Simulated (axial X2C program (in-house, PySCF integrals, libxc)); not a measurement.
## Spin–orbit effects down a group: molecules with F, PBE0

Computed with an axial X2C code built on PySCF integrals, spin-free (one-electron X2C) or two-component (2c: spin–orbit coupling with atomic mean-field Coulomb and Gaunt terms, which also bring small scalar terms), in Dyall basis sets with cores contracted in-house; open shells are unrestricted.

Basis sets: C dyall-v3z, F dyall-av3z, Fl dyall-cv3z, Ge dyall-cv3z, Pb dyall-cv3z, Sn dyall-cv3z.

```
molecule   spin-free state  Re (Å)  ωe (cm⁻¹)  De (eV)  2c state  Re 2c (Å)  ωe 2c (cm⁻¹)  De 2c (eV)
      CF  M_S = 1/2, Λ = 1   1.268     1334.6     5.74   Ω = 1/2      1.268        1334.8        5.75
     GeF  M_S = 1/2, Λ = 1   1.753      657.7     5.17   Ω = 1/2      1.754         656.4         n/a
     SnF  M_S = 1/2, Λ = 1   1.949      576.3     4.86   Ω = 1/2      1.952         572.7         n/a
     PbF                 ?       ?          ?        ?         ?          ?             ?           ?
     FlF  M_S = 1/2, Λ = 1   2.180      474.0     4.32   Ω = 1/2      2.257         386.2        1.75
```

Problem. Estimate the 2c Re and ωe of PbF as the mean of its neighbours in the table.

Solution. Re ≈ 2.104 Å, ωe ≈ 479.5 cm⁻¹. The PBE0 runs give the row below, so the estimate misses by 0.037 Å and -18.2 cm⁻¹.

```
molecule   spin-free state  Re (Å)  ωe (cm⁻¹)  De (eV)  2c state  Re 2c (Å)  ωe 2c (cm⁻¹)  De 2c (eV)
     PbF  M_S = 1/2, Λ = 1   2.051      518.2     4.54   Ω = 1/2      2.067         497.7        3.87
```

Each entry is the lowest single determinant of a limited PBE0 search at one distance. De goes to single-determinant-based atoms at the same level (for ions the charge split of lowest energy) and is withheld (n/a) where an atom does not fit its ground term or J level. Main or longest-lived isotopes. Some light 2c atoms are not at their ground J level, so De misses part of their lowering (0.04 eV or less). The functionals have no current term, which raises determinants with orbital currents.

Timing: 10 timed runs behind this (inputs of 2 atoms) took 1.1 to 15 s of wall time each (median 5.7 s), on one thread of various Arm Neoverse and Intel Xeon processors. The hosts were shared with other jobs.
